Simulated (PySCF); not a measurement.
Polarisability and C₆ of Ra⁺ (radium, charge +1)

[Rn] 7s1, 2S determinant. Computed with PySCF 2.14 in aug-cc-pVTZ-X2C (10s9p7d4f, 100 functions), with scalar relativity by spin-free X2C-1e. Coupled (time-dependent) response in atomic units; α is the mean over directions.

| method | mean α (bohr³) | C₆ (like pair) | S(−4) |
| --- | --- | --- | --- |
| r2SCAN0 | 115.6 | 1372 | 8568 |

S(−4) is the Cauchy moment in α(ω) = α(0) + S(−4) ω² + …

α(iu) at r2SCAN0:

```json
{"u (hartree)": "0", "α(iu) (bohr³)": "115.6"}
{"u (hartree)": "0.0500", "α(iu) (bohr³)": "97.91"}
{"u (hartree)": "0.100", "α(iu) (bohr³)": "68.92"}
{"u (hartree)": "0.200", "α(iu) (bohr³)": "36.25"}
{"u (hartree)": "0.300", "α(iu) (bohr³)": "23.85"}
{"u (hartree)": "0.500", "α(iu) (bohr³)": "14.46"}
{"u (hartree)": "0.750", "α(iu) (bohr³)": "9.544"}
{"u (hartree)": "1.00", "α(iu) (bohr³)": "6.847"}
{"u (hartree)": "1.50", "α(iu) (bohr³)": "4.033"}
{"u (hartree)": "2.00", "α(iu) (bohr³)": "2.678"}
{"u (hartree)": "3.00", "α(iu) (bohr³)": "1.451"}
{"u (hartree)": "5.00", "α(iu) (bohr³)": "0.6288"}
```

A single London oscillator, α(iu) = α/(1 + u²/ω²), gives C₆ = (3/4) ω α². Matching the computed C₆ needs ω = 4 × 1372 / (3 × 115.6²) = 0.137 hartree.

For an ion, C₆ is the dispersion term alone; charge-induced terms of lower order in 1/R come first.

Spin-orbit coupling, which splits the p, d and f shells strongly at this Z, is absent.
